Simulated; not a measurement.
The numbers below are computed, except where a source is named.
Excited configurations of Bk IV: one electron is placed in a higher orbital outside [Rn] 5f7. The ground configuration is [Rn] 5f8. Level of theory: Dirac Kohn-Sham, PBE, spin-unpolarised, spherical densities, point nucleus; open shells fill j = l - 1/2 first (a radial shooting solver on a logarithmic mesh with Libxc functionals). Excitation = E - E(ground); binding = E(ion) - E, where the ion is the core of charge +4; n* = 4/sqrt(2 binding) in atomic units, and the quantum defect is n - n*.

outer orbital  excitation (eV)  binding (eV)     n*  quantum defect  eigenvalue (eV)  <r> (bohr)
6d3/2                    8.055        30.177  2.686           3.314          -25.294       2.261
6f5/2                   24.412        13.819  3.969           2.031          -11.555       4.445
7p1/2                   14.459        23.772  3.026           3.974          -20.639       3.386
7d3/2                   23.211        15.021  3.807           3.193          -13.135       4.930

Estimate the row for 7f5/2.

Answer. excitation (eV) 29.135; binding (eV) 9.097; n* 4.892; quantum defect 2.108; eigenvalue (eV) -7.913; <r> (bohr) 7.698. The Delta-SCF ionisation energy is 38.231 eV (NIST Atomic Spectra Database: 36.0 eV, semi-empirical). Self-interaction in the functional shifts the binding energies and quantum defects, so they are the method's values and not measured ones. Spin polarisation and multiplet splitting are left out, so open shells lie too high by an amount that depends on their filling.

Beside tabulated values, note that spin-unpolarised runs miss the spin-polarisation part of the exchange energy of open shells.

Timing: 7 timed runs behind this needed 0.24 to 0.28 s of wall time each (median 0.26 s), on one thread (processor not recorded).
